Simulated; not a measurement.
Abridged output of a molecular run:

```
Functional definition: HF
1406 factors; integrals over basis functions are off by at most 1.2e-3 eV
mean field evaluation 1: about -23245.2082 eV, gradient 4.2e1 eV
mean field evaluation 2: about -23245.4522 eV, gradient 4.2e1 eV
mean field evaluation 4: about -23249.6898 eV, gradient 4.0e0 eV
mean field evaluation 8: about -23249.7738 eV, gradient 3.6e-1 eV
mean field evaluation 16: about -23249.7747 eV, gradient 1.7e-6 eV
mean field -23249.77468254 eV, -854.4134603200 hartree, gradient 1.7e-6 eV, S^2 0.000000; 0 other end points of the search recorded, 0 dependent functions left out
13 core orbitals not correlated: weight in the atoms' cores, before any rotation towards them, 1.000 or more for the frozen orbitals, at most 0.000 for the correlated occupied ones
reference -23249.77468254 eV, -854.4134603200 hartree; 14, 14 occupied and 206, 206 virtual orbitals, 1406 factors
second order -22.73706048 eV of doubles, -0.00000000 eV of singles
cycle   1  -23.13262311 eV  change   -4.0e-1 eV  update   9.8e-2
cycle   2  -23.64226639 eV  change   -5.1e-1 eV  update   3.0e-2
cycle   3  -23.75813996 eV  change   -1.2e-1 eV  update   1.6e-2
cycle   4  -23.75088706 eV  change    7.3e-3 eV  update   4.4e-3
cycle   5  -23.74818666 eV  change    2.7e-3 eV  update   2.5e-3
cycle   6  -23.74911730 eV  change   -9.3e-4 eV  update   9.8e-4
cycle   7  -23.74889790 eV  change    2.2e-4 eV  update   5.0e-4
cycle   8  -23.74873084 eV  change    1.7e-4 eV  update   2.3e-4
cycle   9  -23.74881301 eV  change   -8.2e-5 eV  update   1.0e-4
cycle  10  -23.74884021 eV  change   -2.7e-5 eV  update   4.2e-5
cycle  11  -23.74880306 eV  change    3.7e-5 eV  update   1.8e-5
cycle  12  -23.74882119 eV  change   -1.8e-5 eV  update   8.4e-6
perturbative correction -1.02355973 eV, -0.0376151263 hartree
Total energy: -23274.54706346 eV, -855.3238285274 hartree
```

Its atoms:

```xyz
9

O    -1.657    0.718   -0.050
C    -0.275    0.591    0.154
C     0.449   -0.267   -0.948
Al    0.858   -0.813    0.817
Cl    1.789   -2.109    2.157
H    -2.052    1.054    0.758
H     0.221    1.569    0.225
H     0.924    0.264   -1.769
H    -0.256   -1.009   -1.345
```

Q: Which basis set was used?
A. cc-pV(D+d)Z
B. def2-QZVPP
C. def2-TZVPPD
D. def2-TZVPP

A: D. It gives 233 functions.

Q: Write the keys of the input that set method, charge and spin (a neutral closed shell needs none for the last two).

A: 
```yaml
correlation: {method: ccsd_t}
```

Wall-clock time of a run on this molecule (9 atoms): CCSD(T)/def2-TZVPP single point, 95 s. It ran on 4 threads of Arm Neoverse V1. The host was shared, so the time is rough. The program was a development build.
